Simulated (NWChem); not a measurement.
# AlNH₃ClF₂; SMILES of its parts N.[F][Al]([F])[Cl]

```xyz
8

Al     0.0175    -0.2555     0.2707
F      1.5518    -0.6964     0.7626
F     -1.2558    -1.0992     0.9469
Cl    -0.3031     1.7953    -0.1307
N      0.0125    -1.0621    -1.5665
H     -0.1363    -0.3529    -2.2866
H     -0.7309    -1.7593    -1.6434
H      0.9048    -1.5251    -1.7508
```
Atoms are numbered in this order, from 1.

Results from NWChem. Geometry: optimised at PBE0/def2-SVP. B3LYP is NWChem's, with the RPA form of VWN correlation. Vzz is the largest principal value of the second derivative of the potential at the nucleus (NWChem prints the opposite sign); η is the asymmetry. Non-relativistic.

Problem. Estimate the computed values for B3LYP/def2-TZVP. Quantities: Vzz Al1 (a.u.); η Al1; Vzz Cl4 (a.u.); η Cl4; Vzz N5 (a.u.); η N5.

Solution. The vzz Al1 (a.u.) comes out as 0.437. The η Al1 is 0.46 and the vzz Cl4 (a.u.) is 1.275. The η Cl4 comes out as 0.14. The vzz N5 (a.u.) is -0.616 and the η N5 is 0.00.
